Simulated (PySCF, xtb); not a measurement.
Se(F)(SMe) (CH₃FSSe), SMILES CS[Se]F.

GFN2-xTB run with xtb at its own geometry gives an orbital gap of 2.87 eV and a dipole moment of 3.51 D.

Geometry optimised at PBE-D3(BJ)/def2-SVP. Other conformers were not sampled.

### Question
What does PBE/def2-TZVP in PySCF give? (Estimate from the structure and the level; the computed values follow.)

### Answer
gap 2.89 eV (levels -5.73 and -2.83 eV), dipole 2.81 D.
